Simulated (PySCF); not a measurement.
A series of derivatives of [SiH3]C([SiH3])[SiH3]

Parent skeleton `[SiH3:1][CH:2]([SiH3:3])[SiH3:4]`; one hydrogen on atom 2 is replaced by X. Hydrogens on one atom are averaged.

Non-relativistic, no solvent, fast rotation and ring inversion assumed for equivalent nuclei, one conformer. GIAO PBE0/pcSseg-1 shieldings; structure optimised with GFN2-xTB; PySCF 2.14.0 with density-fitted response routines.

Scale: 29Si and 13C and 1H against TMS (reference shieldings calculated alike).

Parent (X = H): Si1/Si3/Si4 -67.6, C2 -22.3, H(Si1)/H(Si3)/H(Si4) 4.07 ppm. Effects are Δδ = δ(X) − δ(H), positive for deshielding.

(1) Order these by the shift of Si1/Si3/Si4, most shielded first.
A. X = N(SiH3)2
B. X = OC2H5
C. X = CH3
D. X = NH2

(2) Order these by the shift of H(Si1)/H(Si3)/H(Si4), most shielded first.
A. X = N(SiH3)2
B. X = OC2H5
C. X = NH2

(3) Order these by the shift of C2, most shielded first.
A. X = OC2H5
B. X = N(SiH3)2
C. X = NH2
D. X = CH3
E. X = SCF3

## Answers

(1) A (-4.4 ppm), B (-0.5 ppm), D (+7.2 ppm), C (+9.1 ppm).

(2) C (-0.04 ppm), B (+0.08 ppm), A (+0.27 ppm).

(3) D (+10.8 ppm), E (+22.4 ppm), C (+37.8 ppm), B (+41.4 ppm), A (+76.4 ppm).

Cost: 6 timed runs behind this (PBE0/pcSseg-1 NMR shielding; inputs of 14 to 22 atoms) needed 9.4 s to 1.8 min of wall time each (median 53 s), on one thread of Arm Neoverse N1 or Arm Neoverse V2 (where recorded). Some hosts were shared with other jobs, which can slow a run.
